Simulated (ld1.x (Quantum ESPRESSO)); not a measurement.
## Scattering properties, PAW potential for Ti

| Item | Value |
| --- | --- |
| Element | titanium |
| Generator | ld1.x (Quantum ESPRESSO) 7.5 |
| Type | PAW |
| Functional | PBE |
| Relativity | scalar-relativistic |
| Frozen core | [Ne] |
| Valence charge | 12 |
| Reference configuration | 3s2 3p6 3d2 4s1 4p0 (charge +1) |
| Partial waves | 3s (bound): rcut 1.40, rcutus 1.55 bohr; 4s (bound): rcut 1.40, rcutus 1.55 bohr; 3p (bound): rcut 1.65, rcutus 2.25 bohr; 4p (bound, empty): rcut 1.65, rcutus 2.25 bohr; 3d (bound): rcut 1.60, rcutus 2.00 bohr; 3d channel at 1.25 Ry: rcut 1.60, rcutus 2.00 bohr |
| Local potential | all-electron potential smoothed inside 1.80 bohr (lloc = -2) |
| Core correction | a·sin(br)/r model core inside 1.20 bohr |
| Augmentation charge | PSQ, inside the norm-conserving radii |

The phase is arctan(r·u′/u) with u = r·R(r), unwrapped; energies in Ry, scanned from -7 to 5 Ry. A pole is an energy at which the radial function vanishes at the test radius. The pseudo phase is shifted by a multiple of π to meet the all-electron one at the reference energy, and phase errors are pseudo minus all-electron; the curves can meet again beyond the range given. Levels narrower than the energy grid can be missing from the lists of poles.

| channel | radius (bohr) | reference energy (Ry) | poles, all-electron | poles, pseudo | unbroken range about the reference energy with phases within 0.05 rad | phase error 1 Ry above the reference energy (rad) |
| --- | --- | --- | --- | --- | --- | --- |
| s | 2.44 | -0.76 | -5.09, 2.68 | -5.09, 2.67 | the whole range | -0.000 |
| p | 2.44 | -0.49 | -3.29, 3.66 | -3.29, 4.17 | the whole range | +0.022 |
| d | 2.44 | -0.84 | -0.47 | -0.47 | the whole range | +0.000 |

Phases in the s channel:

```tsv
E (Ry)	all-electron	pseudo
-7.00	1.388	1.388
-6.48	1.375	1.375
-5.96	1.355	1.355
-5.44	1.290	1.290
-4.92	-1.708	-1.708
-4.40	-1.776	-1.776
-3.88	-1.808	-1.808
-3.36	-1.840	-1.840
-2.84	-1.881	-1.881
-2.32	-1.940	-1.940
-1.80	-2.034	-2.034
-1.28	-2.213	-2.213
-0.76	-2.639	-2.639
-0.24	-3.540	-3.540
0.28	-4.179	-4.180
0.80	-4.436	-4.436
1.32	-4.560	-4.560
1.84	-4.635	-4.635
2.36	-4.687	-4.687
2.88	-4.728	-4.728
3.40	-4.763	-4.764
3.92	-4.798	-4.798
4.44	-4.834	-4.836
4.96	-4.878	-4.880
```

The calculation behind this needed 1.3 s on one thread (processor not recorded).
